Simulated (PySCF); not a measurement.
# Where the electron goes

Species: Te(CF3)2, C2F6Te.
Cartesian coordinates in Å at the PBE0-D3(BJ)/def2-SVP level; atoms count from 1:
```
atom  x, y, z in Å
Te1   -0.0110   -0.0164   -1.5742
C2     1.5738   -0.0548   -0.0644
F3     1.5543   -1.1682    0.6529
F4     1.4829    0.9703    0.7705
F5     2.7388    0.0170   -0.7024
C6    -1.5451    0.0382   -0.0140
F7    -1.4889    1.1507    0.7029
F8    -1.4407   -0.9880    0.8169
F9    -2.7311   -0.0183   -0.6138
```

The calculation used PySCF, TDDFT CAM-B3LYP/def2-SVPD, vertical, gas phase, core orbitals frozen in the response, def2 core potentials past Kr. Spin–orbit coupling is left out.

Frontier orbitals with the atoms that hold most of them (Löwdin shares over 4%, at most four atoms; ? is withheld):

```tsv
orbital	ε (eV)	atoms
LUMO+2	1.13	Te1 59%, C2 9%, C6 9%, F8 4%
LUMO+1	-0.04	Te1 62%, C6 12%, C2 12%
LUMO	?	Te1 60%, C2 12%, C6 12%
HOMO	-8.67	?
HOMO-1	-11.10	?
HOMO-2	-11.57	Te1 26%, C6 13%, C2 13%, F9 12%
HOMO-3	-14.03	F7 19%, F3 18%, F8 17%, F4 17%
```

(1) Give the leading atoms of the HOMO.

(2) Give the leading atoms of the HOMO-1.

(3) What is the LUMO energy, and the HOMO–LUMO gap?

Results:

(1) Te1 (bonded to 2 C) 79%; C6 (bonded to 3 F and Te) 6%; C2 (bonded to 3 F and Te) 6%. By element: tellurium 79%, carbon 12%.

(2) Te1 (bonded to 2 C) 50%; C2 (bonded to 3 F and Te) 10%; C6 (bonded to 3 F and Te) 10%; F4 (bonded to C) 7%. By element: tellurium 50%, carbon 19%, fluorine 7% or more.

(3) ε(LUMO) = -1.29 eV; the gap is 7.38 eV (0.2714 hartree).

Problem. How does S1 compare with the orbital gap of 7.38 eV?

Solution. S1 is at 3.45 eV (f = 0.0000), 3.94 eV below the gap, made of HOMO→LUMO (99%). 

Problem. One configuration dominates each of S1, S2, S3 and S5. Which, and how do the shares of the two leading atoms of either orbital change from the occupied to the empty one?

Solution. 
- S1 (3.45 eV, f 0.0000), HOMO→LUMO (99%): Te1 79% → 60%, C6 6% → 12%, C2 6% → 12%
- S2 (5.19 eV, f 0.0000), HOMO→LUMO+1 (93%): Te1 79% → 62%, C6 6% → 12%
- S3 (6.60 eV, f 0.080), HOMO-1→LUMO (87%): Te1 50% → 60%, C2 10% → 12%
- S5 (7.13 eV, f 0.018), HOMO-2→LUMO (80%): Te1 26% → 60%, C6 13% → 12%, C2 13% → 12%

Löwdin shares depend on the basis, the more so with diffuse functions.

The TDDFT CAM-B3LYP/def2-SVPD run behind this (9 atoms in its input) took 3.7 min on one thread of Arm Neoverse N1, with a peak memory of 1.2 GiB. The host was shared with other jobs, which can slow a run.
